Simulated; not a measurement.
A CCSD(T) single point on C3H9GaOS (`C[CH](C)[Ga]([OH])[SH]`).

```yaml
crystal:
  periodic: [false, false, false]
  atoms:
    - {symbol: C, position_ang: [-0.291530, -0.024488, -1.769435]}
    - {symbol: C, position_ang: [-0.637713, -0.128611, -0.288454]}
    - {symbol: C, position_ang: [-0.672846, -1.575202, 0.191034]}
    - {symbol: Ga, position_ang: [0.569191, 0.986730, 0.812346]}
    - {symbol: O, position_ang: [1.027939, 0.628842, 2.508805]}
    - {symbol: S, position_ang: [1.526356, 2.835954, 0.097585]}
    - {symbol: H, position_ang: [-0.296302, 1.009170, -2.123994]}
    - {symbol: H, position_ang: [-1.012195, -0.584753, -2.375988]}
    - {symbol: H, position_ang: [0.698618, -0.438061, -1.982108]}
    - {symbol: H, position_ang: [-1.632033, 0.310404, -0.136072]}
    - {symbol: H, position_ang: [-1.385587, -2.162271, -0.399300]}
    - {symbol: H, position_ang: [-0.974396, -1.659054, 1.238691]}
    - {symbol: H, position_ang: [0.302735, -2.059658, 0.088478]}
    - {symbol: H, position_ang: [0.650627, -0.181846, 2.856294]}
    - {symbol: H, position_ang: [2.127118, 3.042833, 1.282128]}
basis:
  gaussian: {orbitals: def2-TZVPP}
correlation: {method: ccsd_t}
```

```sh
$ dft run in.yaml --threads 2 --pin off --events-out ev --progress --plain --max-ram 32768MiB --backend cuda --devices 0, --max-vram 18GiB
```

Output of the program, abridged:

```
Functional definition: HF
2013 factors; integrals over basis functions are off by at most 1.1e-3 eV
mean field evaluation 1: about -68421.0335 eV, gradient 5.1e1 eV
mean field evaluation 2: about -68421.2477 eV, gradient 5.1e1 eV
mean field evaluation 4: about -68427.0767 eV, gradient 5.6e0 eV
mean field evaluation 8: about -68427.1814 eV, gradient 4.7e-1 eV
mean field -68427.18222169 eV, -2514.6525650372 hartree, gradient 2.4e-6 eV, S^2 0.000000; 0 other end points of the search recorded, 0 dependent functions left out
18 core orbitals not correlated: weight in the atoms' cores, before any rotation towards them, 1.000 or more for the frozen orbitals, at most 0.000 for the correlated occupied ones
reference -68427.18222169 eV, -2514.6525650372 hartree; 23, 23 occupied and 299, 299 virtual orbitals, 2013 factors
second order -32.11861145 eV of doubles, -0.00000000 eV of singles
cycle   1  -32.35622693 eV  change   -2.4e-1 eV  update   1.3e-1
cycle   2  -33.20178378 eV  change   -8.5e-1 eV  update   3.9e-2
cycle   3  -33.37719097 eV  change   -1.8e-1 eV  update   2.0e-2
cycle   4  -33.36642021 eV  change    1.1e-2 eV  update   5.0e-3
cycle   5  -33.36360789 eV  change    2.8e-3 eV  update   2.5e-3
cycle   6  -33.36409928 eV  change   -4.9e-4 eV  update   7.7e-4
cycle   7  -33.36375863 eV  change    3.4e-4 eV  update   3.1e-4
cycle   8  -33.36371017 eV  change    4.8e-5 eV  update   8.5e-5
cycle   9  -33.36373506 eV  change   -2.5e-5 eV  update   3.3e-5
perturbative correction -1.38591619 eV, -0.0509314807 hartree
Total energy: -68461.93187294 eV, -2515.9295911666 hartree
```

It took 19 s on 2 threads of an AMD EPYC 7R13 on a shared host and a share of an NVIDIA H100 80 GB, with 0.85 GiB of host memory at the peak.

Correlation energy per correlated electron: -0.755 eV. T1 diagnostic: 0.0123.
